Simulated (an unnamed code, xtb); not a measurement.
**C4H9Cu: which of two conformers lies lower**

We compare X, `CC(C)[CH2][Cu]`, a singlet, with Y, `CC(C)[CH2][Cu]`, a singlet. Both are isolated molecules in the gas phase, relaxed with PBE0-D3(BJ)/def2-SVP.

X (Å):

```xyz
14

C    -2.4450    0.3603    0.5463
C    -1.3188    0.7288   -0.4110
C     0.0408    0.5087    0.2398
C    -1.4401    0.0068   -1.7439
Cu   -1.3053   -1.8929   -1.5644
H    -3.4332    0.5296    0.0906
H    -2.3820   -0.7108    0.8102
H    -2.3958    0.9437    1.4798
H    -1.4089    1.8170   -0.6151
H     0.1697   -0.5585    0.4951
H     0.8624    0.7865   -0.4389
H     0.1508    1.0954    1.1660
H    -2.4118    0.2060   -2.2280
H    -0.6442    0.3109   -2.4456
```

Y (Å):

```xyz
14

C    -2.3128    1.0704   -0.2689
C    -1.6499   -0.2135    0.2183
C    -1.1354   -0.0456    1.6500
C    -0.5226   -0.6677   -0.7019
Cu   -2.9911    0.9858   -2.0501
H    -1.5917    1.9091   -0.2598
H    -3.1595    1.3572    0.3784
H    -2.4126   -1.0136    0.2343
H    -1.9452    0.2526    2.3336
H    -0.6941   -0.9798    2.0349
H    -0.3586    0.7362    1.6942
H    -0.0334   -1.5826   -0.3307
H    -0.8997   -0.8678   -1.7183
H     0.2506    0.1146   -0.7863
```

**Question.** Estimate which is lower in electronic energy at CCSD(T)/def2-SVP + ΔMP2/def2-TZVPP, and by roughly how much.

**Answer.** The CCSD(T)/def2-SVP + ΔMP2/def2-TZVPP calculation puts structure X lower, by 4.23 kJ/mol.

The same difference at several levels:

```csv
level,geometry,E(Y) − E(X) (kJ/mol),departure from the last row (kJ/mol),"job, with rough time for the two"
PBE0-D3(BJ)/def2-SVP,PBE0-D3(BJ)/def2-SVP,+5.96,+1.73,"optimisation, 56 s"
HF/def2-SVP,PBE0-D3(BJ)/def2-SVP,+2.67,−1.56,part of the CCSD(T) run
MP2/def2-SVP,PBE0-D3(BJ)/def2-SVP,+5.72,+1.49,part of the CCSD(T) run
CCSD(T)/def2-SVP,PBE0-D3(BJ)/def2-SVP,+5.65,+1.42,single point
CCSD(T)/def2-SVP + ΔMP2/def2-TZVPP,PBE0-D3(BJ)/def2-SVP,+4.23,,"single point, 1.8 min"
```

None of the levels shown reverses the order. The largest departure from CCSD(T)/def2-SVP + ΔMP2/def2-TZVPP is that of PBE0-D3(BJ)/def2-SVP, 1.73 kJ/mol. Levels run at GFN2-xTB geometries aren't shown. The last row adds to CCSD(T) the change of the MP2 difference between the two basis sets, here −1.42 kJ/mol.

With harmonic frequencies from PBE0-D3(BJ)/def2-SVP (ideal gas, rigid rotor, one conformer each, 298.15 K, 1 atm): the zero-point term adds +0.29 kJ/mol; ΔH is +4.68 and ΔG +4.35 kJ/mol.

The T1 diagnostic of structures X and Y is large, so the coupled-cluster value is less sure. The correlated steps freeze 9 core orbitals; the last core shell of Cu is correlated, in a basis made for valence electrons. Mirror images aren't counted in ΔG. Programs: unnamed code; the last row on 2 threads of Intel(R) Xeon(R) Platinum 8259CL CPU @ 2.50GHz (Skylake/Cascade Lake) on a shared host.

Cost: 14 timed runs behind this (inputs of 14 atoms), on 2 threads of Intel Xeon Platinum 8259CL (Skylake/Cascade Lake). The machines were shared with other jobs. The unnamed code was a development build.
